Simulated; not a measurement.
A set of 12 reactions (group exchange), with CCSD(T)/CBS values in kJ/mol:

| reaction | ΔE |
| --- | --- |
| `[CH3][SnH]([CH3])[AlH2]` + `N[SiH2][SiH3]` → `N[SiH]([AlH2])[SiH3]` + `[CH3][SnH2][CH3]` | 43.7 |
| `CCSCC` + `CC` → `CCCSCC` + CH₄ | -10.0 |
| `OB(Cl)CCl` + `COC` → `COCCCl` + `OBCl` | 35.8 |
| `C[SiH2][SiH2]O` + `C=N` → `N=C[SiH2]O` + `C[SiH3]` | -12.3 |
| `B/C=C(\Cl)C=C` + `C[SiH](N)Cl` → `BC[SiH](N)Cl` + `C=CC(=C)Cl` | 10.8 |
| `CC[SiH](O)P` + `CCC` → `C[SiH](O)P` + `CCCC` | -14.2 |
| `[SiH3]Br` + `C[As](C)C` → `C[As](C)[SiH3]` + `CBr` | 103.4 |
| `C#C[Se]C` + `[CH3][GeH]([F])[Cl]` → `C[Se][Ge]([CH3])([F])[Cl]` + `C#C` | -95.9 |
| `N=CBO` + SiH₄ → `OB[SiH3]` + `C=N` | 45.5 |
| `C/N=C/[SeH]` + `C=CCl` → `C=C(Cl)[SeH]` + `C=NC` | 17.7 |
| `CO[SiH](C)[GeH3]` + `F[SiH]1CS1` → `F[Si@H]1S[C@@H]1[GeH3]` + `CO[SiH2]C` | 17.0 |
| `[OH][GeH]([OH])[GeH3]` + `FCC(F)(F)F` → `[OH][GeH]([OH])[CH2]F` + `F[C](F)(F)[GeH3]` | 63.0 |

Calculated with an electronic-structure code (gas phase, PBE0-D4/def2-TZVP geometries, no zero-point term in ΔE). CCSD(T)/CBS is the MP2 limit (def2-TZVPP, def2-QZVPP) plus CCSD(T) − MP2 in def2-TZVPP, frozen cores. This one scheme is used for every species. Double bonds are as drawn, so ΔE can hold a change between cis and trans. DFT in def2-TZVPP. B3LYP here is the variant with VWN-RPA as its local correlation; programs differ in this. def2 core potentials past Kr. For As, Br, Ge, Se, Sn outer-core shells are correlated without core-valence functions, which leaves a few kJ/mol of doubt a bond. Scalar relativity is left out up to krypton. One conformer a species, not always the lowest.

Task: Give the mean, mean absolute and largest difference (level minus CCSD(T)/CBS, kJ/mol) for: PBE0-D4, B3LYP-D4, ωB97M-V, B2PLYP, PBE0, B3LYP, HF/def2-TZVPP, MP2/def2-TZVPP, CCSD/def2-TZVPP, CCSD(T)/def2-TZVPP, MP2/def2-QZVPP, SCS-MP2/def2-QZVPP, MP2/CBS(def2), CCSD/CBS(def2). (Best estimate.)

Result: The calculation gave: 
| level | mean | mean absolute | largest |
| --- | --- | --- | --- |
| PBE0-D4 | 2.2 | 5.8 | 11.7 |
| B3LYP-D4 | 1.3 | 3.7 | -8.7 |
| ωB97M-V | 0.6 | 2.1 | -5.1 |
| B2PLYP | 1.8 | 2.8 | 8.7 |
| PBE0 | 3.0 | 6.5 | 12.2 |
| B3LYP | 2.8 | 4.9 | 12.3 |
| HF/def2-TZVPP | 2.6 | 5.3 | 11.9 |
| MP2/def2-TZVPP | 0.4 | 3.1 | -7.7 |
| CCSD/def2-TZVPP | 0.4 | 1.4 | 5.3 |
| CCSD(T)/def2-TZVPP | -0.1 | 1.2 | 4.9 |
| MP2/def2-QZVPP | 0.4 | 3.2 | -7.3 |
| SCS-MP2/def2-QZVPP | 0.2 | 3.4 | -8.1 |
| MP2/CBS(def2) | 0.4 | 3.2 | -6.7 |
| CCSD/CBS(def2) | 0.4 | 1.0 | 2.3 |

The largest T1 diagnostic in the set is 0.014, for `OB[SiH3]` (customary mark 0.02).

CCSD(T)/CBS is a level of theory with its own doubt, and the functionals carry their triple-zeta basis error, so these figures describe this set and don't rank the functionals.

Wall-clock times of runs on species here (4 to 18 atoms): PBE0-D4/def2-TZVPP single point (47 runs), 0.25 to 8.5 s each on 2 to 8 threads, plus one NVIDIA H100 GPU for 2 of the runs; wB97M-V/def2-TZVPP single point (47 runs), 0.9 to 21 s each on 2 to 8 threads, plus one NVIDIA H100 GPU for 2 of the runs; MP2/def2-QZVPP single point (37 runs), 3.5 to 37 s each on 2 to 8 threads, plus one NVIDIA H100 GPU for 4 of the runs; PBE0-D4/def2-TZVP vibrational analysis (33 runs), 1.7 s to 3.6 min each on 2 to 8 threads, plus one NVIDIA H100 GPU for one of the runs. They ran on various AMD EPYC, Arm Neoverse and Intel Xeon processors (where recorded). Some hosts and some GPUs were shared, so the times are rough. The program was a development build.
